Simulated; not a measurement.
## A barrier at the coupled-cluster level

Start structure (Si₃H₇Cl, singlet), relaxed at PBE0-D4/def2-TZVP:

Si1  (-0.341, -0.487, 1.895)
Si2  (0.642, -0.603, -0.224)
Cl3  (0.151, -2.434, -1.066)
H4  (2.125, -0.556, -0.107)
Si5  (-0.107, 1.086, -1.660)
H6  (0.131, -1.609, 2.747)
H7  (0.028, 0.806, 2.535)
H8  (-1.819, -0.556, 1.757)
H9  (0.503, 0.930, -3.006)
H10  (-1.587, 1.015, -1.775)
H11  (0.274, 2.410, -1.097)
(Å)

The step: Si₃H₇Cl ([SiH3][SiH]([SiH3])[Cl]) → SiH₃Cl ([SiH3][Cl]) + Si₂H₄ ([SiH][SiH3]) (still joined by a long Si–Cl bond); bonds formed: Si1–Cl3; bonds broken: Si1–Si2; bonds weakened to dative contacts: Si2–Cl3. Basis: def2-TZVPP and def2-QZVPP; cores frozen in the correlated methods. Extrapolation: Hartree–Fock as exp(−7.88 √X), correlation as X^−2.97. Energies below are by CCSD(T) at an estimated basis limit (MP2 extrapolated from triple and quadruple zeta, plus CCSD(T) − MP2 in triple zeta).

**Question.** What are the electronic barrier and the energy of the step, from the start structure to the end structure? (An estimate is asked for; the value comes from the calculation.)

**Answer.** By the calculation: Barrier 2.186 eV; step energy 2.006 eV (uphill); reverse barrier, their difference, 0.180 eV. Barrier and step energy count from the start structure, the reverse barrier from the end structure.

The saddle point: One imaginary mode of 202i cm⁻¹.
```json
{"pair": "Si1–Cl3", "start (Å)": "3.58", "saddle (Å)": "2.22", "end (Å)": "2.11"}
{"pair": "Si1–Si2", "start (Å)": "2.34", "saddle (Å)": "2.67", "end (Å)": "3.19"}
{"pair": "Si2–Cl3", "start (Å)": "2.07", "saddle (Å)": "2.36", "end (Å)": "2.48"}
```

Zero-point energy (harmonic, PBE0-D4): ZPE is 1.635 eV at the start and 1.607 eV at the saddle, so the barrier goes from 2.186 to 2.158 eV.

T1 diagnostic: at most 0.014.

Losses and insertions of silylenes and their heavier kin drive the gas-phase chemistry of silicon and germanium vapour deposition.

Labels in which every atom is bracketed show which atoms are joined, not bond orders.

For scale, one of the runs: CCSD(T)/def2-TZVPP, 266 basis functions, launched by `dft run in.yaml --threads 4 --pin off --events-out ev --progress --plain --max-ram 9574MiB`. Time: 3.2 min of wall clock on 4 CPU threads of an Intel Xeon; the host was shared. Peak host memory: 5.7 GiB.
